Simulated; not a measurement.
Species: Cm LXXXVIII. Configuration: [He] 2s2 2p5. Calculated with a radial shooting solver on a logarithmic mesh with Libxc functionals: scalar-relativistic Kohn-Sham, LB94 model potential, spin-polarised, spherical densities, finite nucleus; open shells are filled with parallel spins first (spin-orbit coupling, left out, can overturn this in heavy ions); Fermi nuclear charge, rms radius 5.8153 fm.

Radial electron density D(r) = 4 pi r^2 rho(r):

r (bohr)  D(r) (e/bohr)  spin D(r)
0.001208          33.68    0.00365
0.001452          41.82    0.00676
0.001745          51.40     0.0124
0.002097          62.43     0.0224
0.002541          75.31     0.0414
0.003055          88.60     0.0737
0.003672          102.1      0.130
0.004413          114.9      0.228
0.005305          125.7      0.394
0.006428          133.1      0.687
0.007726          135.4       1.15
0.009287          132.1       1.89
0.01116           124.0       3.01
0.01353           112.8       4.73
0.01626           103.6       7.01
0.01954           100.1       9.89
0.02349           105.2       13.1
0.02846           118.3       16.4
0.03421           131.5       18.5
0.04113           135.8       18.8
0.04943           124.0       16.8
0.0599            94.89       12.7
0.072             60.07       8.06
0.08654           30.07       4.09
0.104             11.39       1.58
0.126             2.903      0.417
0.1515           0.5221     0.0779
0.1821          0.05843    0.00909

D(r) has 2 maxima, at r = 0.00760, 0.0398 bohr, and minima at 0.0192 bohr, inside which lie 2.03 electrons.

Timing: the calculation behind this took 0.07 s (wall time) on one thread (processor not recorded).
